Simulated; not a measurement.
Results of a calculation; reference values are marked as such.
Ionisation ladder of hassium, from Hs I to Hs XVII. Each ion is in the ground configuration listed by NIST, and IE = E(next ion) - E(this ion). Level of theory: Dirac Kohn-Sham, PBE, spin-unpolarised, spherical densities, point nucleus; open shells are shared between the two j in proportion to 2j + 1 (a radial shooting solver on a logarithmic mesh with Libxc functionals).

species      configuration  E (hartree)  IE, Delta-SCF (eV)  <r> HOMO (bohr)  IE, NIST (eV)       kind  error (eV)
Hs I     [Rn] 5f14 6d6 7s2  -42964.8830               9.550             2.18            7.6  semi-emp.      +1.950
Hs II    [Rn] 5f14 6d5 7s2  -42964.5321              19.805             2.02           18.2  semi-emp.      +1.605
Hs III   [Rn] 5f14 6d5 7s1  -42963.8042              28.406             1.94           29.3  semi-emp.      -0.894
Hs IV    [Rn] 5f14 6d4 7s1  -42962.7604              38.036             1.85           37.7  semi-emp.      +0.336
Hs V         [Rn] 5f14 6d4  -42961.3625              50.271             1.80           51.2  semi-emp.      -0.929
Hs VI        [Rn] 5f14 6d3  -42959.5151              62.963             1.73           64.0  semi-emp.      -1.037
Hs VII       [Rn] 5f14 6d2  -42957.2013              76.254             1.68           78.1  semi-emp.      -1.846
Hs VIII      [Rn] 5f14 6d1  -42954.3990              90.079             1.63           91.7  semi-emp.      -1.621
Hs IX            [Rn] 5f14  -42951.0887              158.88             1.28            160     theory        -1.0
Hs X             [Rn] 5f13  -42945.2500              183.53             1.25            174     theory        +9.6
Hs XI            [Rn] 5f12  -42938.5055              208.99             1.22            206     theory        +2.9
Hs XII           [Rn] 5f11  -42930.8252              235.23             1.20            227     theory        +8.2
Hs XIII          [Rn] 5f10  -42922.1806              262.21             1.18            258     theory        +4.2
Hs XIV            [Rn] 5f9  -42912.5447              289.89             1.15            285     theory        +4.9
Hs XV             [Rn] 5f8  -42901.8913              318.26             1.13            314     theory        +4.3
Hs XVI            [Rn] 5f7  -42890.1956              347.28             1.12            351     theory        -3.7
Hs XVII           [Rn] 5f6  -42877.4332              376.94             1.10            371     theory        +5.9

Reference values: NIST Atomic Spectra Database (exp. = measured, semi-emp. = semi-empirical, theory = theoretical value adopted there). The ionisation energy per charge of the ion left behind rises most, in proportion, at Hs IX ([Rn] 5f14), from 11.260 to 17.653 eV. Against the entries that are not theoretical the mean signed error is +3.1 % and the largest +25.7 %. Spin polarisation and multiplet splitting are left out, so open shells lie too high by an amount that depends on their filling. Sharing an open shell by 2j + 1 raises it above the true ground level by a part of the spin-orbit splitting, which enters the differences from NIST.

Beside tabulated values, note that spin-unpolarised runs miss the spin-polarisation part of the exchange energy of open shells.

Run times: 18 timed runs behind this took 0.2 to 0.25 s of wall time each (median 0.22 s), on one thread (processor not recorded).
